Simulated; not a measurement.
The numbers below are computed, except where a source is named.
Correlation energies from several functionals, in hartree. Species: H 1s1; I2+ [Kr] 4d10 5s2 5p3. Level of theory: non-relativistic Kohn-Sham, PBE, spin-polarised, spherical densities, point nucleus (a radial shooting solver on a logarithmic mesh with Libxc functionals). Every spin shell is full or empty, so the densities are truly spherical. Functionals are evaluated on that one density, not self-consistently.

functional           H      I2+
PW92         -0.021956  -4.9535
VWN5         -0.021915  -4.9755
PZ           -0.022096  -4.9502
PBE         -0.0057073  -2.7623
PBEsol      -0.0076592  -3.1253
LYP                  0  -2.6051
P86         -0.0023858  -3.1331
AM05         -0.019181  -4.6216
OP (B88)             0  -2.5263
TPSS                 0  -2.7629
revTPSS              0  -2.7947
r2SCAN               0  -2.7756
B95                  0  -3.3841
Tao-Mo               0  -2.6702

Timing: of two timed runs behind this, the shorter needed 0.1 s of wall time and the longer 0.33 s, on one thread (processor not recorded).
